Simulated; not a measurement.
Spin states of Si(Me)Cl3, started from a rough parent molecule geometry. Each multiplicity (1, 3) was relaxed separately from this start (or a copy with other small noise):

```xyz
8

C     -1.0521    -0.2107     0.0498
Si     0.7986     0.1355    -0.0572
Cl     1.7181    -1.0113    -1.4256
Cl     1.1401     2.0777    -0.4969
Cl     1.6750    -0.1950     1.7613
H     -1.2470    -1.2228     0.2741
H     -1.5253     0.4170     0.7952
H     -1.5074     0.0095    -0.9007
```

Charge 0. Energies are electronic, without zero-point terms. Runs at multiplicity 5 are not shown (unconverged, doubtful or too high), so this orders the listed states alone. The multiplicity alone is fixed; the spatial state is the one that the search reached.

Results with r2SCAN/def2-TZVP (unrestricted):

```tsv
state	ΔE (kcal/mol)	<S²>	point group	bonding	Hessian
singlet	0.0	0.00	C3v	same bonds, tetrahedral	minimum
triplet	88.4	2.01	C3v	separated CH3 + Cl3Si (closest contact Cl···H 3.7 Å), Cl[Si](Cl)Cl.[CH3]	shallow minimum of a very loose contact (lowest mode 41 cm⁻¹)
```

- singlet: distances Si2–C1 1.841 Å, Si2–Cl3 2.043 Å, Si2–Cl4 2.043 Å, Si2–Cl5 2.043 Å; angles at Si2 108, 108, 108, 111, 111, 111°.
- triplet: distances Si2–Cl3 2.047 Å, Si2–Cl4 2.047 Å, Si2–Cl5 2.047 Å; angles at Si2 110, 110, 110°.

triplet: Which piece holds the spin is not read from the run.
triplet: Distances between the pieces and their soft modes are only loosely converged.
